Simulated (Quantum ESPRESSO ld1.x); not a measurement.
Fm10+, configuration [Rn] 5f4. Calculated with ld1.x of Quantum ESPRESSO 7.5: Dirac Kohn-Sham, PBEsol, spin-unpolarised, spherical densities, point nucleus; open shells are shared between the two j in proportion to 2j + 1.

Unscreened Slater integrals over Kohn-Sham orbitals (hartree). Large and small components are both included.

integral,value
"F0(6p3/2,6p3/2)",0.66816
"F2(6p3/2,6p3/2)",0.36933
"F0(6p3/2,5f7/2)",0.76785
"F2(6p3/2,5f7/2)",0.32852
"G2(6p3/2,5f7/2)",0.16014
"G4(6p3/2,5f7/2)",0.13027
"F0(6p3/2,5f5/2)",0.77065
"F2(6p3/2,5f5/2)",0.32547
"G2(6p3/2,5f5/2)",0.15372
"G4(6p3/2,5f5/2)",0.12594
"F0(6p3/2,6p1/2)",0.70366
"G2(6p3/2,6p1/2)",0.35748
"F0(6p3/2,6s1/2)",0.72043
"G1(6p3/2,6s1/2)",0.42795
"F0(5f7/2,5f7/2)",1.0109
"F2(5f7/2,5f7/2)",0.52167
"F4(5f7/2,5f7/2)",0.34926
"F6(5f7/2,5f7/2)",0.25994
"F0(5f7/2,5f5/2)",1.0187
"F2(5f7/2,5f5/2)",0.52533
"F4(5f7/2,5f5/2)",0.35166
"G2(5f7/2,5f5/2)",0.52430
"G4(5f7/2,5f5/2)",0.35108
"G6(5f7/2,5f5/2)",0.26130
"F0(5f7/2,6p1/2)",0.83657
"G4(5f7/2,6p1/2)",0.18560
"F0(5f7/2,6s1/2)",0.87267
"G3(5f7/2,6s1/2)",0.24224
"F0(5f5/2,5f5/2)",1.0268
"F2(5f5/2,5f5/2)",0.52937
"F4(5f5/2,5f5/2)",0.35439
"F0(5f5/2,6p1/2)",0.84028
"G2(5f5/2,6p1/2)",0.23321
"F0(5f5/2,6s1/2)",0.87695
"G3(5f5/2,6s1/2)",0.23596
"F0(6p1/2,6p1/2)",0.74983
"F0(6p1/2,6s1/2)",0.77209
"G1(6p1/2,6s1/2)",0.53760
"F0(6s1/2,6s1/2)",0.79734

Cost: the run behind this took 0.8 s on one thread (processor not recorded).
